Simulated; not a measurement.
Consider the cleavage of the Si–Si bond: `F[SiH](F)[SiH3]` + `OCS` → `OCS[SiH3]` + `F[SiH2]F`.

Gas-phase electronic energies from the program, PBE0-D4/def2-TZVP geometries. CBS: MP2 limit from def2 TZ/QZ plus the TZ coupled-cluster correction, frozen cores. This one scheme is used for every species. Functionals use def2-TZVPP. One conformer a species, not always the lowest.

CCSD(T)/CBS gives -0.76 eV.

(1) Another level gave -0.62 eV. Which?
A. SCS-MP2/def2-TZVPP
B. PBE/def2-TZVPP
C. revPBE-D4/def2-TZVPP
D. CCSD(T)/def2-TZVPP

Largest T1 diagnostic among the species: 0.013.

Answers

(1) B. PBE -0.62, CCSD(T)/def2-TZVPP -0.75, revPBE-D4 -0.68, SCS-MP2/def2-TZVPP -0.83 eV.

At CCSD(T), def2-SVP lies +0.05 eV from the extrapolated value and def2-TZVPP +0.02 eV. From BLYP to BHLYP (50 % exact exchange), in def2-TZVPP and without D4, ΔE moves by −0.08 eV. The D4 term adds −0.04 eV with B3LYP and −0.02 eV with PBE0; it sums over pairs of atoms, weighted by their polarisabilities, and B3LYP, whose exchange is more repulsive, gets the larger term.

B3LYP here is the variant with VWN-RPA as its local correlation; programs differ in this.

CCSD(T)/CBS has its own doubt, a few kJ/mol and more with outer-core shells, so smaller differences from it don't rank the levels.

Wall-clock times of runs on species here (5 to 10 atoms): revPBE-D4/def2-TZVPP single point (4 runs), 0.45 to 3 s each; PBE0-D4/def2-TZVP vibrational analysis (4 runs), 4.1 s to 3 min each. They ran on 2 to 4 threads of various Arm Neoverse and Intel Xeon processors (where recorded). Some hosts were shared with other jobs. The program was a development build.
